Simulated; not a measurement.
Si18Ge11H36 nanodot, form with Ge on sites drawn at random (charge 0, multiplicity 1)

These are the program with PBE-D3(BJ)/def2-SVP values and carry that method's errors.

```yaml
HOMO: -6.01 eV
dipole_moment: 0.16 D
LUMO: -2.32 eV
HOMO–LUMO gap: 3.69 eV
vertical ionisation energy (Delta-SCF): 7.37 eV
total_energy: -28069.5871 Ha
```

Bond lengths (Å): Ge1–Si2 2.402, Ge1–Ge3 2.455, Ge1–Si4 2.402, Ge1–Ge5 2.455, Si2–Ge6 2.410, Si2–Si8 2.357, Si2–Si11 2.358, Ge3–Ge7 2.459, Ge3–Si9 2.407, Ge3–Ge12 2.459, Si4–Ge10 2.408, Si4–Si14 2.359, Si4–Si15 2.358, Ge5–Si13 2.406, Ge5–Ge16 2.459, Ge5–Si17 2.408, Ge6–Si18 2.407, Ge6–Si20 2.407, Ge6–H30 1.561, Ge7–Si18 2.405, Ge7–Si21 2.404, Ge7–H31 1.561, Si8–Si19 2.360, Si8–Ge22 2.408, Si8–H32 1.512, Si9–Si19 2.359, Si9–Ge23 2.405, Si9–H33 1.512, Ge10–Si20 2.406, Ge10–Si21 2.406, Ge10–H34 1.561, Si11–Si24 2.360, Si11–Si25 2.360, Si11–H35 1.512, Ge12–Ge26 2.454, Ge12–Si27 2.406, Ge12–H36 1.561, Si13–Ge22 2.404, Si13–Ge23 2.405, Si13–H37 1.511, Si14–Si24 2.361, Si14–Si28 2.359, Si14–H38 1.512, Si15–Ge26 2.407, Si15–Si29 2.360, Si15–H39 1.512, Ge16–Si25 2.405, Ge16–Si28 2.406, Ge16–H40 1.560, Si17–Si27 2.358, Si17–Si29 2.360, Si17–H41 1.512, Si18–H42 1.511, Si18–H43 1.504, Si19–H44 1.505, Si19–H45 1.511, Si20–H46 1.511, Si20–H47 1.504, Si21–H48 1.510, Si21–H49 1.504, Ge22–H50 1.560, Ge22–H51 1.551, Ge23–H52 1.560, Ge23–H53 1.552, Si24–H54 1.504, Si24–H55 1.511, Si25–H56 1.504, Si25–H57 1.511, Ge26–H58 1.552, Ge26–H59 1.560, Si27–H60 1.505, Si27–H61 1.511, Si28–H62 1.511, Si28–H63 1.504, Si29–H64 1.504, Si29–H65 1.511. Bond angles (°): Si2–Ge1–Ge3 109.4, Si2–Ge1–Si4 109.5, Si2–Ge1–Ge5 109.5, Ge3–Ge1–Si4 110.0, Ge3–Ge1–Ge5 109.3, Si4–Ge1–Ge5 109.0, Ge1–Si2–Ge6 109.1, Ge1–Si2–Si8 109.1, Ge1–Si2–Si11 109.5, Ge6–Si2–Si8 109.8, Ge6–Si2–Si11 109.3, Si8–Si2–Si11 110.0, Ge1–Ge3–Ge7 108.4, Ge1–Ge3–Si9 108.1, Ge1–Ge3–Ge12 107.4, Ge7–Ge3–Si9 110.4, Ge7–Ge3–Ge12 111.1, Si9–Ge3–Ge12 111.4, Ge1–Si4–Ge10 109.4, Ge1–Si4–Si14 109.3, Ge1–Si4–Si15 109.6, Ge10–Si4–Si14 109.0, Ge10–Si4–Si15 109.9, Si14–Si4–Si15 109.5, Ge1–Ge5–Si13 108.5, Ge1–Ge5–Ge16 107.3, Ge1–Ge5–Si17 108.6, Si13–Ge5–Ge16 111.0, Si13–Ge5–Si17 111.0, Ge16–Ge5–Si17 110.4, Si2–Ge6–Si18 113.4, Si2–Ge6–Si20 113.3, Si2–Ge6–H30 108.9, Si18–Ge6–Si20 101.9, Si18–Ge6–H30 109.4, Si20–Ge6–H30 109.6, Ge3–Ge7–Si18 112.0, Ge3–Ge7–Si21 111.8, Ge3–Ge7–H31 109.0, Si18–Ge7–Si21 104.3, Si18–Ge7–H31 109.9, Si21–Ge7–H31 109.9, Si2–Si8–Si19 112.9, Si2–Si8–Ge22 113.1, Si2–Si8–H32 108.8, Si19–Si8–Ge22 103.5, Si19–Si8–H32 109.2, Ge22–Si8–H32 109.1, Ge3–Si9–Si19 112.1, Ge3–Si9–Ge23 112.1, Ge3–Si9–H33 108.9, Si19–Si9–Ge23 104.8, Si19–Si9–H33 109.4, Ge23–Si9–H33 109.3, Si4–Ge10–Si20 112.5, Si4–Ge10–Si21 113.3, Si4–Ge10–H34 108.8, Si20–Ge10–Si21 102.8, Si20–Ge10–H34 109.7, Si21–Ge10–H34 109.5, Si2–Si11–Si24 111.8, Si2–Si11–Si25 113.9, Si2–Si11–H35 108.9, Si24–Si11–Si25 103.6, Si24–Si11–H35 109.2, Si25–Si11–H35 109.3, Ge3–Ge12–Ge26 111.5, Ge3–Ge12–Si27 113.0, Ge3–Ge12–H36 109.4, Ge26–Ge12–Si27 103.0, Ge26–Ge12–H36 109.9, Si27–Ge12–H36 110.0, Ge5–Si13–Ge22 112.1, Ge5–Si13–Ge23 112.9, Ge5–Si13–H37 109.2, Ge22–Si13–Ge23 102.9, Ge22–Si13–H37 109.9, Ge23–Si13–H37 109.7, Si4–Si14–Si24 112.8, Si4–Si14–Si28 113.4, Si4–Si14–H38 108.8, Si24–Si14–Si28 103.2, Si24–Si14–H38 109.1, Si28–Si14–H38 109.3, Si4–Si15–Ge26 113.0, Si4–Si15–Si29 113.6, Si4–Si15–H39 108.7, Ge26–Si15–Si29 102.7, Ge26–Si15–H39 109.4, Si29–Si15–H39 109.3, Ge5–Ge16–Si25 111.7, Ge5–Ge16–Si28 112.4, Ge5–Ge16–H40 109.4, Si25–Ge16–Si28 103.3, Si25–Ge16–H40 110.0, Si28–Ge16–H40 109.9, Ge5–Si17–Si27 112.8, Ge5–Si17–Si29 111.7, Ge5–Si17–H41 108.7, Si27–Si17–Si29 105.1, Si27–Si17–H41 109.3, Si29–Si17–H41 109.1, Ge6–Si18–Ge7 109.5, Ge6–Si18–H42 106.8, Ge6–Si18–H43 112.8, Ge7–Si18–H42 107.3, Ge7–Si18–H43 112.2, H42–Si18–H43 107.9, Si8–Si19–Si9 110.2, Si8–Si19–H44 112.1, Si8–Si19–H45 107.2, Si9–Si19–H44 111.8, Si9–Si19–H45 107.4, H44–Si19–H45 107.8, Ge6–Si20–Ge10 109.4, Ge6–Si20–H46 106.7, Ge6–Si20–H47 112.9, Ge10–Si20–H46 107.0, Ge10–Si20–H47 112.7, H46–Si20–H47 107.9, Ge7–Si21–Ge10 109.4, Ge7–Si21–H48 107.6, Ge7–Si21–H49 112.0, Ge10–Si21–H48 107.2, Ge10–Si21–H49 112.5, H48–Si21–H49 107.9, Si8–Ge22–Si13 109.5, Si8–Ge22–H50 106.9, Si8–Ge22–H51 112.5, Si13–Ge22–H50 107.2, Si13–Ge22–H51 112.8, H50–Ge22–H51 107.7, Si9–Ge23–Si13 109.5, Si9–Ge23–H52 107.4, Si9–Ge23–H53 112.0, Si13–Ge23–H52 107.1, Si13–Ge23–H53 112.9, H52–Ge23–H53 107.7, Si11–Si24–Si14 110.3, Si11–Si24–H54 111.9, Si11–Si24–H55 107.4, Si14–Si24–H54 112.1, Si14–Si24–H55 107.1, H54–Si24–H55 107.8, Si11–Si25–Ge16 109.5, Si11–Si25–H56 112.6, Si11–Si25–H57 107.2, Ge16–Si25–H56 112.1, Ge16–Si25–H57 107.3, H56–Si25–H57 107.9, Ge12–Ge26–Si15 109.0, Ge12–Ge26–H58 112.5, Ge12–Ge26–H59 107.0, Si15–Ge26–H58 113.0, Si15–Ge26–H59 107.3, H58–Ge26–H59 107.8, Ge12–Si27–Si17 109.8, Ge12–Si27–H60 112.3, Ge12–Si27–H61 107.0, Si17–Si27–H60 112.0, Si17–Si27–H61 107.6, H60–Si27–H61 107.9, Si14–Si28–Ge16 109.4, Si14–Si28–H62 107.2, Si14–Si28–H63 112.7, Ge16–Si28–H62 106.9, Ge16–Si28–H63 112.4, H62–Si28–H63 107.9, Si15–Si29–Si17 110.5, Si15–Si29–H64 112.5, Si15–Si29–H65 106.9, Si17–Si29–H64 111.4, Si17–Si29–H65 107.5, H64–Si29–H65 107.8.
